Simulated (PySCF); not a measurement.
Electric field gradients and quadrupole coupling constants

Species: BMe2(k2-BH4), C₂H₁₀B₂.
Geometry (PBE0-D3(BJ)/def2-SVP, Å), atoms numbered from 1 in this order:
```xyz
14
C2H10B2 angstrom
B      0.0422   -0.0432    0.0330
C     -0.2387   -0.5024    1.5206
H     -0.2648   -1.6035    1.5786
H     -1.1781   -0.1153    1.9416
H      0.5893   -0.1829    2.1756
C      1.3577   -0.4777   -0.7316
H      1.4310   -1.5774   -0.7665
H      2.2454   -0.1317   -0.1764
H      1.4282   -0.0968   -1.7609
B     -1.1537    0.9958   -0.8019
H     -2.1525    1.3272   -0.2129
H     -0.9403    1.3471   -1.9355
H     -1.0579   -0.2992   -0.7471
H     -0.1272    1.3162   -0.0735
```

Field gradients from the PBE0/pcSseg-1 density (PySCF, non-relativistic), principal values in atomic units, ordered |Vxx| ≤ |Vyy| ≤ |Vzz|:

```json
{"atom": "B1", "Vxx": "-0.0054", "Vyy": "-0.3280", "Vzz": "0.3335"}
{"atom": "B10", "Vxx": "0.0019", "Vyy": "0.2504", "Vzz": "-0.2522"}
```

Q: Find the asymmetry η = (Vxx − Vyy)/Vzz and the couplings χ = eQV/h (234.96 MHz × Q in barn × V in au), with Q(11B) = 0.04059 b.

A: 
```json
{"atom": "B1", "environment": "boron bonded to B, 2 C and 2 H", "nucleus": "11B", "η": "0.97", "χzz (MHz)": "3.180", "χxx (MHz)": "-0.052", "χyy (MHz)": "-3.128"}
{"atom": "B10", "environment": "boron bonded to B and 4 H", "nucleus": "11B", "η": "0.99", "χzz (MHz)": "-2.406", "χxx (MHz)": "0.018", "χyy (MHz)": "2.388"}
```

At B1 and B10 η is above 0.9: Vyy and Vzz are nearly equal in size and opposite in sign, so a small change could swap them and flip the sign of χzz. The tensor is traceless: Vxx + Vyy + Vzz = 0.

Q: What is Vzz at B1 in SI units (1 au = 9.71736 × 10²¹ V/m²)?

A: 0.3335 au = 3.240 × 10²¹ V/m².

Q: And the gradient at the other heavy atoms, for which no coupling is worked out here?

A: 
```json
{"atom": "C2", "environment": "carbon bonded to B and 3 H", "Vzz (au)": "-0.107", "η": "0.34"}
{"atom": "C6", "environment": "carbon bonded to B and 3 H", "Vzz (au)": "-0.107", "η": "0.34"}
```

Q: What couplings would deuterons (Q(2H) = 0.00286 b) have in place of the hydrogens, at this geometry?

A: 
```json
{"atom": "H3", "bonded to": "C2", "bond length (Å)": "1.103", "Vzz (au)": "0.2949", "η": "0.01", "χzz (kHz)": "198"}
{"atom": "H4", "bonded to": "C2", "bond length (Å)": "1.100", "Vzz (au)": "0.2972", "η": "0.02", "χzz (kHz)": "200"}
{"atom": "H5", "bonded to": "C2", "bond length (Å)": "1.103", "Vzz (au)": "0.2946", "η": "0.01", "χzz (kHz)": "198"}
{"atom": "H7", "bonded to": "C6", "bond length (Å)": "1.103", "Vzz (au)": "0.2953", "η": "0.01", "χzz (kHz)": "198"}
{"atom": "H8", "bonded to": "C6", "bond length (Å)": "1.103", "Vzz (au)": "0.2952", "η": "0.01", "χzz (kHz)": "198"}
{"atom": "H9", "bonded to": "C6", "bond length (Å)": "1.100", "Vzz (au)": "0.2973", "η": "0.02", "χzz (kHz)": "200"}
{"atom": "H11", "bonded to": "B10", "bond length (Å)": "1.206", "Vzz (au)": "0.2064", "η": "0.03", "χzz (kHz)": "139"}
{"atom": "H12", "bonded to": "B10", "bond length (Å)": "1.206", "Vzz (au)": "0.2066", "η": "0.03", "χzz (kHz)": "139"}
{"atom": "H13", "bonded to": "B1 B10", "bond length (Å)": "1.373/1.300", "Vzz (au)": "-0.1348", "η": "0.46", "χzz (kHz)": "-91"}
{"atom": "H14", "bonded to": "B1 B10", "bond length (Å)": "1.374/1.299", "Vzz (au)": "-0.1347", "η": "0.47", "χzz (kHz)": "-91"}
```

Isolated species at its PBE0-D3(BJ)/def2-SVP geometry, gas phase. A larger basis could move these couplings by a tenth or more.

Timing: the PBE0/pcSseg-1 NMR shielding run behind this (14 atoms in its input) took 20 s of wall time on one thread of Intel Xeon at 2.7 GHz, with a peak memory of 0.59 GiB. The host was shared, so the time is rough.
